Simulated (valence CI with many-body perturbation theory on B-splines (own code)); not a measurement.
E1 transitions of Es¹⁸⁺

Calculated by configuration interaction combined with many-body perturbation theory (CI+MBPT): three valence electrons over a frozen Dirac-Fock core [Xe] 4f14 5d10, a basis of 8 s, 8 p, 9 d, 9 f, 6 g, 3 h, 2 i functions for each j, with the one-electron correlation potential Σ1 (screened to all orders), the two-electron term Σ2, the three-electron term Σ3, Breit, model QED; selected single and double excitations, second order for the rest (own B-spline code, finite nucleus).

No measured spectrum was set against this ion. As an estimate, terms of the open shell hold to a few per cent of their energy, and close levels can change places; configurations with another count of f electrons can be misplaced by thousands of cm⁻¹. Core correlation moves these levels by up to 15000 cm⁻¹, and in measured spectra 5 to 20 % of such shifts remained as error; rates that hang on mixing are uncertain with them.

Lines 1 to 50 of 180 in falling wavelength, among levels below 458660 cm⁻¹, chosen from the strongest by gf and those to the six lowest levels. Wavelengths and rates use the calculated energies, so an error of 4000 cm⁻¹ moves a line at 892.5 Å by 3.6 % and its rate by three times that or more. Electric multipoles are in the length gauge, E1 and E2 with the static RPA response of the core. Weak lines are less certain than strong ones. Lines between different terms over intervals too small for the method are left out, as are lines whose strength nearly cancels. Where a level lies close to another of its J and parity, the split of strength between their lines is uncertain. The highest levels of a list are the least certain.

Levels are named by their leading jj configuration (3d3/2^4 stands for four electrons in 3d with j = 3/2), which in mixed levels can hold well under half, so a name can repeat and another be missing. Letters in brackets count levels of one name in rising energy.

```tsv
λ vac (Å)	Upper	Lower	A (s⁻¹)	S (a.u.)
892.5	(6s^2 6p3/2) J=3/2	(5f5/2^2 6s) J=3/2	2.52e+02	3.54e-07
749.6	(5f5/2^2 6s) J=3/2	(6s^2 6p1/2) J=1/2	8.87e+04	7.37e-05
646.2	(5f5/2^2 6s) J=7/2	(5f7/2 6s^2) J=7/2	2.26e+05	2.41e-04
621.0	(5f5/2^2 6s) J=9/2	(5f7/2 6s^2) J=7/2	2.83e+06	3.34e-03
611.2	(5f5/2^2 6s) J=1/2	(6s^2 6p1/2) J=1/2	1.89e+07	4.25e-03
591.3	(5f5/2^2 6s) J=5/2	(5f7/2 6s^2) J=7/2	1.59e+06	9.72e-04
582.3	(5f5/2 5f7/2 6s) J=3/2 [a]	(6s^2 6p1/2) J=1/2	7.25e+05	2.82e-04
560.9	(5f5/2^2 6s) J=7/2	(5f5/2 6s^2) J=5/2	3.78e+05	2.64e-04
560.1	(5f5/2 5f7/2 6s) J=3/2 [b]	(6s^2 6p1/2) J=1/2	6.58e+05	2.28e-04
559.2	(5f5/2 5f7/2^2) J=7/2 [b]	(5f7/2 6s 6p1/2) J=9/2	1.68e+07	1.16e-02
557.5	(5f5/2 5f7/2^2) J=5/2 [a]	(5f7/2^2 6s) J=3/2	2.04e+07	1.05e-02
550.4	(5f5/2 5f7/2^2) J=13/2 [a]	(5f7/2^2 6s) J=11/2	2.53e+07	2.92e-02
550.4	(5f5/2 5f7/2 6s) J=9/2 [a]	(5f7/2 6s^2) J=7/2	1.97e+07	1.62e-02
549.8	(5f5/2 5f7/2 6s) J=7/2 [a]	(5f7/2 6s^2) J=7/2	2.51e+04	1.65e-05
546.8	(5f5/2 5f7/2^2) J=3/2 [a]	(5f7/2^2 6s) J=5/2	3.25e+07	1.05e-02
545.9	(5f5/2^2 5f7/2) J=3/2 [a]	(5f5/2 5f7/2 6s) J=5/2 [b]	4.83e+07	1.55e-02
542.2	(5f5/2^2 5f7/2) J=11/2 [b]	(5f5/2 5f7/2 6s) J=13/2	1.31e+07	1.23e-02
538.0	(5f5/2 5f7/2^2) J=13/2 [a]	(5f5/2 5f7/2 6s) J=13/2	2.11e+07	2.27e-02
532.2	(5f5/2^2 6s) J=3/2	(5f5/2 6s^2) J=5/2	2.31e+07	6.86e-03
527.1	(5f5/2 5f7/2 6s) J=9/2 [b]	(5f7/2 6s^2) J=7/2	5.36e+06	3.88e-03
526.6	(5f5/2 5f7/2 6s) J=1/2	(6s^2 6p1/2) J=1/2	2.35e+07	3.38e-03
524.2	(5f5/2 5f7/2^2) J=9/2 [b]	(5f7/2^2 6s) J=7/2	1.22e+07	8.70e-03
522.8	(5f5/2^2 5f7/2) J=9/2	(5f5/2 5f7/2 6s) J=7/2 [b]	1.76e+07	1.24e-02
521.7	(5f5/2 5f7/2 6s) J=7/2 [b]	(5f7/2 6s^2) J=7/2	1.89e+07	1.06e-02
521.7	(5f5/2 5f7/2 6s) J=5/2 [a]	(5f7/2 6s^2) J=7/2	1.69e+06	7.10e-04
520.4	(5f5/2 5f7/2^2) J=3/2 [a]	(5f5/2 5f7/2 6s) J=1/2	5.14e+07	1.43e-02
519.3	(5f5/2^3) J=9/2	(5f5/2^2 6s) J=9/2	5.95e+06	4.11e-03
519.0	(5f5/2^2 6s) J=5/2	(5f5/2 6s^2) J=5/2	1.15e+07	4.75e-03
518.7	(5f5/2 6s 6p1/2) J=3/2	(6s^2 6p1/2) J=1/2	2.39e+07	6.58e-03
517.8	(5f5/2 5f7/2^2) J=11/2 [a]	(5f7/2^2 6s) J=11/2	2.06e+07	1.70e-02
517.5	(5f5/2^2 5f7/2) J=9/2	(5f5/2 5f7/2 6s) J=9/2 [b]	1.83e+07	1.25e-02
517.0	(5f5/2 5f7/2^2) J=9/2 [a]	(5f7/2^2 6s) J=9/2	1.46e+07	9.94e-03
510.5	(5f5/2^2 5f7/2) J=11/2 [b]	(5f5/2 5f7/2 6s) J=11/2 [b]	6.89e+07	5.43e-02
506.9	(5f5/2 5f7/2^2) J=11/2 [a]	(5f5/2 5f7/2 6s) J=13/2	2.91e+07	2.24e-02
505.4	(5f5/2^2 5f7/2) J=7/2 [a]	(5f5/2 5f7/2 6s) J=5/2 [a]	3.54e+07	1.80e-02
502.9	(5f5/2^3) J=9/2	(5f5/2^2 6s) J=7/2	9.08e+06	5.70e-03
500.2	(5f5/2^2 5f7/2) J=5/2 [b]	(5f5/2 5f7/2 6s) J=5/2 [b]	3.71e+07	1.37e-02
498.8	(5f5/2^3) J=3/2	(5f5/2^2 6s) J=5/2	1.21e+08	2.96e-02
497.7	(5f5/2^2 5f7/2) J=5/2 [b]	(5f5/2 5f7/2 6s) J=3/2 [a]	3.10e+07	1.13e-02
497.0	(5f5/2 6s 6p1/2) J=5/2 [a]	(5f7/2 6s^2) J=7/2	9.05e+06	3.29e-03
493.8	(5f5/2^2 6p1/2) J=5/2	(5f5/2 6s 6p1/2) J=7/2	2.33e+07	8.29e-03
491.4	(5f5/2 5f7/2^2) J=3/2 [a]	(5f5/2 5f7/2 6s) J=3/2 [b]	3.78e+07	8.85e-03
491.0	(5f5/2 5f7/2 6s) J=5/2 [b]	(5f7/2 6s^2) J=7/2	1.43e+06	5.03e-04
487.2	(5f5/2^3) J=3/2	(5f5/2^2 6s) J=3/2	3.86e+07	8.82e-03
486.9	(5f5/2 5f7/2^2) J=13/2 [b]	(5f7/2^2 6s) J=11/2	6.61e+07	5.27e-02
486.7	(5f5/2 5f7/2 6s) J=7/2 [a]	(5f5/2 6s^2) J=5/2	7.39e+06	3.36e-03
485.0	(5f5/2^2 5f7/2) J=5/2 [a]	(5f5/2 5f7/2 6s) J=7/2 [a]	2.83e+07	9.56e-03
482.8	(5f7/2^2 6s) J=3/2	(6s^2 6p1/2) J=1/2	2.75e+06	6.10e-04
481.6	(5f5/2^2 5f7/2) J=7/2 [a]	(5f5/2 5f7/2 6s) J=7/2 [a]	2.74e+07	1.21e-02
478.7	(5f5/2^2 5f7/2) J=11/2 [b]	(5f7/2^2 6s) J=13/2	6.05e+07	3.93e-02
```

The calculation behind this took 3.5 min of wall time on one thread of Arm Neoverse V1. The host was shared with other jobs, which can slow a run.
